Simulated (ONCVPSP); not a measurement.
## PBE ONCV dataset for vanadium, non-relativistic all-electron reference.

- Element: vanadium (V)
- Generator: ONCVPSP 4.0.1
- Type: optimised norm-conserving Vanderbilt (ONCV)
- Functional: PBE
- Relativity: non-relativistic
- Frozen core: [Ne] 3s2
- Valence charge: 11
- Reference configuration: 3p6 3d3 4s1.75 (charge +0.25)
- Partial waves: 4s: rc 2.10 bohr, ncon 3, nbas 8, qcut 2.9 1/bohr, 2 projectors, debl 0.8 Ha; 3p: rc 0.90 bohr, ncon 4, nbas 9, qcut 8.9 1/bohr, 2 projectors, debl 1.3 Ha; 3d: rc 1.95 bohr, ncon 4, nbas 9, qcut 8.8 1/bohr, 3 projectors, debl 0.8 Ha
- Local potential: polynomial inside 0.85 bohr (lpopt 5, dvloc0 0 Ha)
- Core correction: none

In the p channel the program set the typed energies aside and used -1.678, 0.250 Ha.

All-electron outer shells of the reference configuration (PBE, non-relativistic, ld1.x):

```csv
shell,level (eV),outermost node (bohr),outermost maximum (bohr)
3s,-70.91,0.38,0.83
3p,-45.66,0.35,0.85
3d,-7.08,–,0.88
4s,-6.11,1.18,2.76
```

What the tests gave:

| Quantity | Value |
| --- | --- |
| Cutoffs needed | 39 Ha and 205 Ha (the cutoffs (Ha) at which the residual kinetic energy of the hardest occupied pseudo-wave falls to 1 and 0.1 mHa per electron) |
| Ghost test | ghosts flagged at negative energy: s at -61.4 eV; GHOST(+) flagged for s at 184.8 eV; a true bound ghost makes a file unfit for plane-wave use |
| Configuration tests | 1 of 4 tests not solved or not reliable |

Generation and tests took about 3.2 s on one core of a shared server CPU.
